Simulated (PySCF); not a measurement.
**Two-component Hartree-Fock for Cf⁸⁵⁺ (californium, charge +85)**

Start: [Ne] 3s2 3p1; 3p1/2 filled at m_j = +1/2. Calculated with PySCF 2.14 in an uncontracted even-tempered set (17 s from 37 bohr⁻², ratio 2.4; 15 p from 48 bohr⁻², ratio 2.4; 4 d from 160 bohr⁻², ratio 2.6; 4 f from 230 bohr⁻², ratio 2.6): generalised Hartree-Fock with the X2C-1e Hamiltonian and a Gaussian nucleus; one run each with spin-orbit coupling (SO) switched off, then screened by Boettger's factors.

```tsv
spinor shell	electrons	ε, spin-free (eV)	ε, screened SO (eV)	weight of nominal j (screened SO)	rms radius, screened SO (bohr)
1s1/2	2	-144618.4	-144496.0	1.000	0.0138
2s1/2	2	-34540.9	-34499.3	1.000	0.0554
2p1/2	2	-29672.2	-33702.8	1.000	0.0460
3s1/2	2	-13934.4	-13921.4	1.000	0.134
3p1/2	1	-12583.8	-13679.1	1.000	0.126
```

Task: Where does 2p3/2 lie, and what is the 2p spin-orbit splitting (screened SO)?

Result: At -28302.9 eV, 5399.9 eV above 2p1/2.

| quantity | spin-free | screened SO |
| --- | --- | --- |
| E (hartree) | -22493.64308 | -22636.30502 |
| M_J | 1/2 | 1/2 |
| ⟨J²⟩ | 1.108 | 0.750 |
| ⟨L²⟩ | 2.000 | 2.098 |
| ⟨S²⟩ | 0.750 | 0.848 |

Each row is a mean over spinors that exchange with the open shell spreads, by up to 36.332 eV (2p1/2).

Breit and QED terms are absent; they matter most for the inner s and p1/2 levels.

Densities and radii are taken from the X2C orbitals without a picture-change correction, which distorts them close to the nucleus.

Without spin-orbit coupling the j labels of p, d and f shells carry no meaning; the spin-free column gives the mean over the occupied spinors of each nl shell, and its ⟨J²⟩ belongs to a mixture of degenerate components.
